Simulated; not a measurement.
Input (B3LYP-D3(BJ)/def2-TZVP) for HBNH in a bent triplet state, an excited state (the ground state is the linear singlet):

Input:
```yaml
crystal:
  periodic: [false, false, false]
  atoms:
    - {symbol: B, position_ang: [0.62682402, 0.11216983, 0.51328643]}
    - {symbol: N, position_ang: [-0.55385198, -0.02865833, -0.18505523]}
    - {symbol: H, position_ang: [1.60840647, -0.18876584, -0.13186774]}
    - {symbol: H, position_ang: [-0.86556266, -0.17147495, -1.13917776]}
basis:
  gaussian:
    orbitals: def2-TZVP
hamiltonian:
  xc: b3lyp
  dispersion: d3bj
magnetization: {spin_polarized: true, initial_magnetization: 2}
phonons: {temperatures: {t_min: 298.15, t_max: 298.15, t_step: 100}}
```

Output:

```
Functional definition: B3LYP
integrals: 0.01 GiB planned
412 factors; their error is unknown
mean field: 0.17 GiB planned
mean field evaluation 1: about -2191.9515 eV, gradient 3.0e1 eV
mean field evaluation 2: about -2185.7245 eV, gradient 4.6e1 eV
mean field evaluation 4: about -2195.7181 eV, gradient 2.1e0 eV
mean field evaluation 8: about -2195.7453 eV, gradient 3.0e-2 eV
mean field evaluation 16: about -2195.7453 eV, gradient 2.5e-4 eV
mean field -2195.74529165 eV, -80.6921511384 hartree, gradient 2.5e-6 eV, S^2 2.003564; 2 other end points of the search recorded, 0 dependent functions left out
the calculation of the forces begins
reference -2195.74548370 eV, -80.6921581962 hartree; 8, 6 occupied and 66, 68 virtual orbitals, 412 factors
these checks for a lower state are left out or cut short: stability, starts, cluster_reference, orbital_swaps, neighbouring_geometries, increment
integrals: 0.01 GiB planned
412 factors; their error is unknown
mean field: 0.17 GiB planned
mean field evaluation 32: about -2195.7446 eV, gradient 1.8e-1 eV
mean field -2195.74517885 eV, -80.6921469932 hartree, gradient 1.4e-6 eV, S^2 2.003553; 0 other end points of the search recorded, 0 dependent functions left out
the calculation of the forces begins
reference -2195.74537095 eV, -80.6921540526 hartree; 8, 6 occupied and 66, 68 virtual orbitals, 412 factors
these checks for a lower state are left out or cut short: stability, starts, cluster_reference, orbital_swaps, neighbouring_geometries, increment
integrals: 0.01 GiB planned
412 factors; their error is unknown
mean field: 0.17 GiB planned
mean field -2195.74515285 eV, -80.6921460379 hartree, gradient 1.3e-6 eV, S^2 2.003575; 0 other end points of the search recorded, 0 dependent functions left out
the calculation of the forces begins
reference -2195.74534486 eV, -80.6921530941 hartree; 8, 6 occupied and 66, 68 virtual orbitals, 412 factors
these checks for a lower state are left out or cut short: stability, starts, cluster_reference, orbital_swaps, neighbouring_geometries, increment
integrals: 0.01 GiB planned
412 factors; their error is unknown
mean field: 0.17 GiB planned
mean field -2195.74528311 eV, -80.6921508246 hartree, gradient 1.3e-6 eV, S^2 2.003568; 0 other end points of the search recorded, 0 dependent functions left out
the calculation of the forces begins
reference -2195.74547517 eV, -80.6921578827 hartree; 8, 6 occupied and 66, 68 virtual orbitals, 412 factors
these checks for a lower state are left out or cut short: stability, starts, cluster_reference, orbital_swaps, neighbouring_geometries, increment
integrals: 0.01 GiB planned
412 factors; their error is unknown
mean field: 0.17 GiB planned
mean field -2195.74528428 eV, -80.6921508677 hartree, gradient 1.4e-6 eV, S^2 2.003560; 0 other end points of the search recorded, 0 dependent functions left out
the calculation of the forces begins
reference -2195.74547632 eV, -80.6921579252 hartree; 8, 6 occupied and 66, 68 virtual orbitals, 412 factors
these checks for a lower state are left out or cut short: stability, starts, cluster_reference, orbital_swaps, neighbouring_geometries, increment
integrals: 0.01 GiB planned
412 factors; their error is unknown
mean field: 0.17 GiB planned
mean field -2195.74522139 eV, -80.6921485567 hartree, gradient 1.7e-6 eV, S^2 2.003573; 0 other end points of the search recorded, 0 dependent functions left out
the calculation of the forces begins
reference -2195.74541348 eV, -80.6921556158 hartree; 8, 6 occupied and 66, 68 virtual orbitals, 412 factors
these checks for a lower state are left out or cut short: stability, starts, cluster_reference, orbital_swaps, neighbouring_geometries, increment
integrals: 0.01 GiB planned
[...]
412 factors; their error is unknown
mean field: 0.17 GiB planned
mean field -2195.74528585 eV, -80.6921509252 hartree, gradient 2.5e-6 eV, S^2 2.003565; 0 other end points of the search recorded, 0 dependent functions left out
the calculation of the forces begins
reference -2195.74547791 eV, -80.6921579835 hartree; 8, 6 occupied and 66, 68 virtual orbitals, 412 factors
these checks for a lower state are left out or cut short: stability, starts, cluster_reference, orbital_swaps, neighbouring_geometries, increment
integrals: 0.01 GiB planned
412 factors; their error is unknown
mean field: 0.17 GiB planned
mean field evaluation 96: about -2195.7451 eV, gradient 8.5e-7 eV
mean field -2195.74513246 eV, -80.6921452882 hartree, gradient 9.3e-7 eV, S^2 2.003564; 0 other end points of the search recorded, 0 dependent functions left out
the calculation of the forces begins
reference -2195.74532443 eV, -80.6921523432 hartree; 8, 6 occupied and 66, 68 virtual orbitals, 412 factors
these checks for a lower state are left out or cut short: stability, starts, cluster_reference, orbital_swaps, neighbouring_geometries, increment
integrals: 0.01 GiB planned
412 factors; their error is unknown
mean field: 0.17 GiB planned
mean field -2195.74513626 eV, -80.6921454281 hartree, gradient 8.8e-7 eV, S^2 2.003565; 0 other end points of the search recorded, 0 dependent functions left out
the calculation of the forces begins
reference -2195.74532840 eV, -80.6921524889 hartree; 8, 6 occupied and 66, 68 virtual orbitals, 412 factors
these checks for a lower state are left out or cut short: stability, starts, cluster_reference, orbital_swaps, neighbouring_geometries, increment
integrals: 0.01 GiB planned
412 factors; their error is unknown
mean field: 0.17 GiB planned
mean field -2195.74524734 eV, -80.6921495101 hartree, gradient 2.4e-6 eV, S^2 2.003574; 0 other end points of the search recorded, 0 dependent functions left out
the calculation of the forces begins
reference -2195.74543940 eV, -80.6921565683 hartree; 8, 6 occupied and 66, 68 virtual orbitals, 412 factors
these checks for a lower state are left out or cut short: stability, starts, cluster_reference, orbital_swaps, neighbouring_geometries, increment
integrals: 0.01 GiB planned
412 factors; their error is unknown
mean field: 0.17 GiB planned
mean field -2195.74524402 eV, -80.6921493883 hartree, gradient 2.5e-6 eV, S^2 2.003555; 0 other end points of the search recorded, 0 dependent functions left out
the calculation of the forces begins
reference -2195.74543607 eV, -80.6921564457 hartree; 8, 6 occupied and 66, 68 virtual orbitals, 412 factors
these checks for a lower state are left out or cut short: stability, starts, cluster_reference, orbital_swaps, neighbouring_geometries, increment
integrals: 0.01 GiB planned
412 factors; their error is unknown
mean field: 0.17 GiB planned
mean field -2195.74528891 eV, -80.6921510378 hartree, gradient 1.1e-6 eV, S^2 2.003561; 0 other end points of the search recorded, 0 dependent functions left out
the calculation of the forces begins
reference -2195.74548096 eV, -80.6921580956 hartree; 8, 6 occupied and 66, 68 virtual orbitals, 412 factors
these checks for a lower state are left out or cut short: stability, starts, cluster_reference, orbital_swaps, neighbouring_geometries, increment
integrals: 0.01 GiB planned
412 factors; their error is unknown
mean field: 0.17 GiB planned
mean field -2195.74528604 eV, -80.6921509325 hartree, gradient 2.9e-6 eV, S^2 2.003568; 0 other end points of the search recorded, 0 dependent functions left out
the calculation of the forces begins
reference -2195.74547810 eV, -80.6921579904 hartree; 8, 6 occupied and 66, 68 virtual orbitals, 412 factors
these checks for a lower state are left out or cut short: stability, starts, cluster_reference, orbital_swaps, neighbouring_geometries, increment
integrals: 0.01 GiB planned
412 factors; their error is unknown
mean field: 0.17 GiB planned
mean field evaluation 128: about -2195.7447 eV, gradient 1.4e-1 eV
mean field -2195.74527726 eV, -80.6921506097 hartree, gradient 2.0e-6 eV, S^2 2.003556; 0 other end points of the search recorded, 0 dependent functions left out
the calculation of the forces begins
reference -2195.74546931 eV, -80.6921576674 hartree; 8, 6 occupied and 66, 68 virtual orbitals, 412 factors
these checks for a lower state are left out or cut short: stability, starts, cluster_reference, orbital_swaps, neighbouring_geometries, increment
integrals: 0.01 GiB planned
412 factors; their error is unknown
mean field: 0.17 GiB planned
mean field -2195.74526698 eV, -80.6921502318 hartree, gradient 1.8e-6 eV, S^2 2.003572; 0 other end points of the search recorded, 0 dependent functions left out
the calculation of the forces begins
reference -2195.74545903 eV, -80.6921572897 hartree; 8, 6 occupied and 66, 68 virtual orbitals, 412 factors
these checks for a lower state are left out or cut short: stability, starts, cluster_reference, orbital_swaps, neighbouring_geometries, increment
integrals: 0.01 GiB planned
412 factors; their error is unknown
mean field: 0.17 GiB planned
mean field -2195.74526398 eV, -80.6921501215 hartree, gradient 1.5e-6 eV, S^2 2.003564; 0 other end points of the search recorded, 0 dependent functions left out
the calculation of the forces begins
reference -2195.74545604 eV, -80.6921571796 hartree; 8, 6 occupied and 66, 68 virtual orbitals, 412 factors
these checks for a lower state are left out or cut short: stability, starts, cluster_reference, orbital_swaps, neighbouring_geometries, increment
integrals: 0.01 GiB planned
412 factors; their error is unknown
mean field: 0.17 GiB planned
mean field -2195.74527919 eV, -80.6921506805 hartree, gradient 1.5e-6 eV, S^2 2.003565; 0 other end points of the search recorded, 0 dependent functions left out
the calculation of the forces begins
reference -2195.74547123 eV, -80.6921577380 hartree; 8, 6 occupied and 66, 68 virtual orbitals, 412 factors
these checks for a lower state are left out or cut short: stability, starts, cluster_reference, orbital_swaps, neighbouring_geometries, increment
integrals: 0.01 GiB planned
412 factors; their error is unknown
mean field: 0.17 GiB planned
mean field -2195.74528785 eV, -80.6921509989 hartree, gradient 3.0e-6 eV, S^2 2.003564; 0 other end points of the search recorded, 0 dependent functions left out
the calculation of the forces begins
reference -2195.74547991 eV, -80.6921580569 hartree; 8, 6 occupied and 66, 68 virtual orbitals, 412 factors
these checks for a lower state are left out or cut short: stability, starts, cluster_reference, orbital_swaps, neighbouring_geometries, increment
integrals: 0.01 GiB planned
412 factors; their error is unknown
mean field: 0.17 GiB planned
mean field evaluation 160: about -2195.7453 eV, gradient 2.9e-5 eV
mean field -2195.74528919 eV, -80.6921510481 hartree, gradient 1.4e-6 eV, S^2 2.003564; 0 other end points of the search recorded, 0 dependent functions left out
the calculation of the forces begins
reference -2195.74548123 eV, -80.6921581056 hartree; 8, 6 occupied and 66, 68 virtual orbitals, 412 factors
these checks for a lower state are left out or cut short: stability, starts, cluster_reference, orbital_swaps, neighbouring_geometries, increment
integrals: 0.01 GiB planned
412 factors; their error is unknown
mean field: 0.17 GiB planned
mean field -2195.74516817 eV, -80.6921466008 hartree, gradient 2.5e-6 eV, S^2 2.003564; 0 other end points of the search recorded, 0 dependent functions left out
the calculation of the forces begins
reference -2195.74536027 eV, -80.6921536604 hartree; 8, 6 occupied and 66, 68 virtual orbitals, 412 factors
these checks for a lower state are left out or cut short: stability, starts, cluster_reference, orbital_swaps, neighbouring_geometries, increment
integrals: 0.01 GiB planned
412 factors; their error is unknown
mean field: 0.17 GiB planned
mean field -2195.74518052 eV, -80.6921470547 hartree, gradient 2.5e-6 eV, S^2 2.003564; 0 other end points of the search recorded, 0 dependent functions left out
the calculation of the forces begins
reference -2195.74537253 eV, -80.6921541108 hartree; 8, 6 occupied and 66, 68 virtual orbitals, 412 factors
Total energy: -2195.81128496 eV, -80.6945763480 hartree
Atom 0 at     0.626824     0.112170     0.513286 Å, force     0.001108     0.000332     0.001383 eV/Å
Atom 1 at    -0.553852    -0.028658    -0.185055 Å, force    -0.000963    -0.000151    -0.000735 eV/Å
Atom 2 at     1.608406    -0.188766    -0.131868 Å, force    -0.000104    -0.000109    -0.000415 eV/Å
Atom 3 at    -0.865563    -0.171475    -1.139178 Å, force    -0.000042    -0.000072    -0.000233 eV/Å
Dipole moment:    -0.125716    -0.031586    -0.335459 e Å
Vibrations: 127.05 673.80 965.47 1365.99 2423.99 3522.90 cm⁻¹, zero-point energy 0.562838 eV
```
